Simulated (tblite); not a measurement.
C3H9BF2Si.
SMILES with atom numbers: `[CH3:1][SiH:2]([CH3:3])[CH2:4][B:5]([F:6])[F:7]` (hydrogens: H8, H9, H10 on C1; H11 on Si2; H12, H13, H14 on C3; H15, H16 on C4)

Computed with GFN2-xTB (tblite), gas phase: L-BFGS steps from a force-field or distance-geometry start until the largest atomic force falls under 0.01 eV/Å.

Step 40: E = -640.3027 eV
```
atom  x, y, z in Å  |  force x, y, z in eV/Å
C1     -0.5567    1.5240    0.9257   -0.002  -0.023  -0.009
Si2    -0.5401    0.0695   -0.3014   -0.038  -0.001   0.022
C3     -1.7523   -1.3034    0.2201    0.003   0.016   0.003
C4      1.2042   -0.7511   -0.3667    0.040  -0.008  -0.012
B5      2.2488    0.2908   -0.8242    0.018   0.006   0.006
F6      2.4520    0.6018   -2.0959    0.014   0.010   0.010
F7      2.9711    1.0200    0.0136   -0.007   0.023  -0.014
H8     -0.3032    1.2123    1.9359    0.000  -0.018  -0.020
H9     -1.5402    1.9847    0.9633    0.021   0.001   0.013
H10     0.1561    2.2915    0.6352   -0.006  -0.028   0.000
H11    -0.9048    0.5605   -1.6418    0.028  -0.013  -0.018
H12    -1.7293   -2.1400   -0.4726   -0.009   0.019   0.014
H13    -1.5306   -1.6929    1.2100   -0.001   0.017  -0.009
H14    -2.7680   -0.9217    0.2382    0.001  -0.018   0.012
H15     1.4411   -1.1552    0.6143   -0.030   0.019   0.020
H16     1.1441   -1.5819   -1.0647   -0.031  -0.003  -0.016
```

Step 41: E = -640.3033 eV
```
atom  x, y, z in Å  |  force x, y, z in eV/Å
C1     -0.5563    1.5226    0.9255    0.004  -0.026  -0.016
Si2    -0.5397    0.0702   -0.3051   -0.081  -0.002   0.055
C3     -1.7523   -1.3022    0.2206    0.003   0.011   0.002
C4      1.2029   -0.7512   -0.3689    0.060  -0.006  -0.010
B5      2.2484    0.2911   -0.8236    0.008   0.005   0.005
F6      2.4567    0.5985   -2.0952    0.023   0.017   0.006
F7      2.9631    1.0252    0.0168   -0.008   0.018  -0.024
H8     -0.3014    1.2077    1.9346   -0.007  -0.012  -0.028
H9     -1.5389    1.9857    0.9650    0.032  -0.009   0.012
H10     0.1582    2.2886    0.6354   -0.010  -0.023   0.004
H11    -0.9035    0.5617   -1.6450    0.025  -0.011  -0.025
H12    -1.7303   -2.1401   -0.4708   -0.006   0.021   0.015
H13    -1.5282   -1.6905    1.2108    0.002   0.021  -0.017
H14    -2.7693   -0.9233    0.2411    0.014  -0.009   0.008
H15     1.4394   -1.1521    0.6134   -0.035   0.005   0.025
H16     1.1435   -1.5830   -1.0657   -0.025   0.001  -0.010
```

Step 42: E = -640.3039 eV
```
atom  x, y, z in Å  |  force x, y, z in eV/Å
C1     -0.5557    1.5202    0.9250    0.012  -0.024  -0.021
Si2    -0.5404    0.0713   -0.3096   -0.099  -0.009   0.069
C3     -1.7523   -1.3003    0.2214   -0.002   0.001   0.002
C4      1.2017   -0.7517   -0.3723    0.056   0.003  -0.001
B5      2.2479    0.2914   -0.8225   -0.004   0.008  -0.001
F6      2.4653    0.5930   -2.0938    0.034   0.025   0.001
F7      2.9499    1.0343    0.0213   -0.008   0.010  -0.034
H8     -0.2987    1.2010    1.9325   -0.014  -0.008  -0.030
H9     -1.5365    1.9872    0.9678    0.038  -0.019   0.011
H10     0.1613    2.2840    0.6355   -0.008  -0.013   0.007
H11    -0.9013    0.5632   -1.6498    0.019  -0.011  -0.026
H12    -1.7317   -2.1397   -0.4680    0.000   0.015   0.009
H13    -1.5246   -1.6867    1.2116    0.007   0.021  -0.017
H14    -2.7708   -0.9260    0.2455    0.020   0.009   0.002
H15     1.4362   -1.1477    0.6123   -0.038  -0.018   0.023
H16     1.1418   -1.5845   -1.0684   -0.013   0.009   0.006
```

Step 43: E = -640.3046 eV
```
atom  x, y, z in Å  |  force x, y, z in eV/Å
C1     -0.5547    1.5175    0.9243    0.016  -0.016  -0.018
Si2    -0.5425    0.0722   -0.3130   -0.073  -0.015   0.049
C3     -1.7522   -1.2985    0.2224   -0.011  -0.011   0.003
C4      1.2010   -0.7523   -0.3756    0.023   0.015   0.013
B5      2.2474    0.2918   -0.8215   -0.012   0.013  -0.010
F6      2.4749    0.5878   -2.0922    0.040   0.028  -0.005
F7      2.9361    1.0441    0.0251   -0.006   0.005  -0.035
H8     -0.2962    1.1942    1.9299   -0.015  -0.007  -0.022
H9     -1.5333    1.9883    0.9706    0.031  -0.022   0.009
H10     0.1643    2.2791    0.6356    0.000  -0.001   0.007
H11    -0.8989    0.5645   -1.6547    0.013  -0.014  -0.016
H12    -1.7329   -2.1389   -0.4651    0.005   0.003  -0.001
H13    -1.5208   -1.6827    1.2123    0.013   0.015  -0.007
H14    -2.7719   -0.9285    0.2500    0.013   0.028  -0.002
H15     1.4322   -1.1438    0.6117   -0.038  -0.037   0.012
H16     1.1399   -1.5859   -1.0711    0.000   0.018   0.024
```

**Question.** Estimate the geometry and energy of step 44. (The exact step hangs on the optimiser's Hessian estimate; all steps are aligned on step 43, rigid shifts and turns removed.)

**Answer.** E = -640.3051 eV, largest force 0.054 eV/Å
```
atom  x, y, z in Å  |  force x, y, z in eV/Å
C1     -0.5536    1.5153    0.9234    0.015  -0.005  -0.010
Si2    -0.5450    0.0725   -0.3148   -0.024  -0.017   0.009
C3     -1.7523   -1.2974    0.2231   -0.017  -0.018   0.004
C4      1.2007   -0.7527   -0.3776   -0.017   0.023   0.022
B5      2.2466    0.2922   -0.8210   -0.014   0.017  -0.017
F6      2.4831    0.5844   -2.0910    0.037   0.024  -0.007
F7      2.9253    1.0516    0.0272   -0.002   0.005  -0.028
H8     -0.2947    1.1893    1.9276   -0.010  -0.010  -0.007
H9     -1.5303    1.9887    0.9727    0.015  -0.017   0.007
H10     0.1666    2.2758    0.6359    0.010   0.007   0.002
H11    -0.8976    0.5654   -1.6580    0.009  -0.019  -0.003
H12    -1.7335   -2.1384   -0.4631    0.007  -0.010  -0.010
H13    -1.5176   -1.6795    1.2126    0.015   0.006   0.007
H14    -2.7722   -0.9297    0.2530    0.000   0.036  -0.003
H15     1.4284   -1.1418    0.6116   -0.033  -0.043   0.000
H16     1.1385   -1.5867   -1.0729    0.008   0.022   0.033
```

The energy changes by -0.0005 eV. The first-order estimate −F·Δx gives -0.0007 eV and the mean of the old and new forces, exact on a quadratic surface, -0.0005 eV. The step makes an angle of 77° with the force vector and moves no atom by more than 0.013 Å.

What follows is the cost of the whole relaxation. Time: 0.68 s. Hardware: an Arm Neoverse N1 with one thread, shared host.
